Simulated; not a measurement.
[OsCp(C5H4Cl)]+ (C10H9ClOs⁺). Total charge 1; doublet. Geometry PBE-D4/def2-SVP, basis def2-TZVP.

Cartesian coordinates in Å:
```
Os 0.022 0.174 0.062
C 2.053 -0.754 -0.006
C 1.106 -1.683 0.570
C 0.589 -1.120 1.797
C 1.187 0.171 1.959
C 2.092 0.400 0.843
H 2.633 -0.902 -0.925
H 0.839 -2.663 0.154
H -0.130 -1.593 2.476
H 0.990 0.866 2.787
H 2.708 1.294 0.679
C -1.404 1.690 -0.766
Cl -1.289 3.323 -0.272
C -2.142 0.668 -0.059
C -1.885 -0.566 -0.756
C -0.970 -0.301 -1.847
C -0.644 1.103 -1.845
H -2.819 0.827 0.788
H -2.328 -1.539 -0.508
H -0.597 -1.038 -2.569
H -0.010 1.641 -2.559
```

```tsv
run	HOMO (eV)	LUMO (eV)
A	-11.05	-8.10
B	-9.79	-9.13
C	-9.97	-9.49
D	-13.59	-5.71
E	-10.00	-8.90
F	-11.22	-7.88
```

In the def2 sets Os takes a core potential; there is no spin–orbit coupling. LC-ωPBE has ω = 0.4 bohr⁻¹. Single mean-field runs in def2-TZVP are fitted with def2-universal-jkfit.

HOMO and LUMO are taken over both spins.

**Question.** The runs used LC-ωPBE, LDA (SPW92), PBE, PBE0, r2SCAN, r2SCAN0. Estimate which is which.

**Answer.** A PBE0 (25 % exact exchange); B PBE (0 % exact exchange); C LDA (SPW92) (0 % exact exchange); D LC-ωPBE (range-separated); E r2SCAN (0 % exact exchange); F r2SCAN0 (25 % exact exchange). Exact exchange lowers occupied and raises empty levels; among semilocal functionals meta-GGAs tend to open the gap a little, and such runs are hard to tell apart. The gap grows from 0.48 eV (LDA (SPW92)) to 7.89 eV (LC-ωPBE).

Cost: 6 timed runs behind this (inputs of 21 atoms) took 7 to 15 s of wall time each (median 11 s), on one NVIDIA H100 GPU, with 2 threads of AMD EPYC 7R13. Among them: PBE-D4/def2-TZVP single point, 7 s; LC-wPBE/def2-TZVP single point, 15 s. Each time covers all that its run computed. The hosts and some GPUs were shared, and the program was a development build.
